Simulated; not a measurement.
Input (r2SCAN0/def2-TZVPD):

Input:
```yaml
crystal:
  periodic: [false, false, false]
  atoms:
    - {symbol: P, position_ang: [-1.00461171, -0.37909113, -0.03250634]}
    - {symbol: P, position_ang: [1.00461171, 0.37909113, 0.03250634]}
    - {symbol: H, position_ang: [-1.59475521, 0.19172810, 1.11421367]}
    - {symbol: H, position_ang: [-1.58868246, 0.36373926, -1.07947105]}
    - {symbol: H, position_ang: [1.58868246, -0.36373926, 1.07947105]}
    - {symbol: H, position_ang: [1.59475521, -0.19172810, -1.11421367]}
basis:
  gaussian:
    orbitals: def2-TZVPD
hamiltonian:
  xc: {name: r2SCAN0}
total_charge: 1
magnetization: {spin_polarized: true, initial_magnetization: 1}
output: {forces: true}
```

Output:

```
Functional definition: r2SCAN0
integrals: 0.04 GiB planned
788 factors; their error is unknown
mean field: 0.54 GiB planned
mean field evaluation 1: about -18631.4210 eV, gradient 1.4e1 eV
mean field evaluation 2: about -18632.0646 eV, gradient 1.0e1 eV
mean field evaluation 4: about -18632.6196 eV, gradient 4.3e-1 eV
mean field evaluation 8: about -18632.6700 eV, gradient 1.3e-1 eV
mean field evaluation 16: about -18632.6702 eV, gradient 1.2e-4 eV
mean field -18632.67015305 eV, -684.7379984470 hartree, gradient 2.5e-5 eV, S^2 0.772943; 0 other end points of the search recorded, 0 dependent functions left out
the calculation of the forces begins
reference -18632.67016195 eV, -684.7379987744 hartree; 17, 16 occupied and 105, 106 virtual orbitals, 788 factors
Total energy: -18632.67016195 eV, -684.7379987744 hartree
Atom 0 at    -1.004612    -0.379091    -0.032506 Å, force     0.264391     0.237332     0.019342 eV/Å
Atom 1 at     1.004612     0.379091     0.032506 Å, force    -0.264391    -0.237332    -0.019342 eV/Å
Atom 2 at    -1.594755     0.191728     1.114214 Å, force     0.039477    -0.044434    -0.078184 eV/Å
Atom 3 at    -1.588682     0.363739    -1.079471 Å, force     0.039066    -0.056094     0.070519 eV/Å
Atom 4 at     1.588682    -0.363739     1.079471 Å, force    -0.039066     0.056094    -0.070519 eV/Å
Atom 5 at     1.594755    -0.191728    -1.114214 Å, force    -0.039477     0.044434     0.078184 eV/Å
Dipole moment:     0.000000     0.000000     0.000000 e Å
```
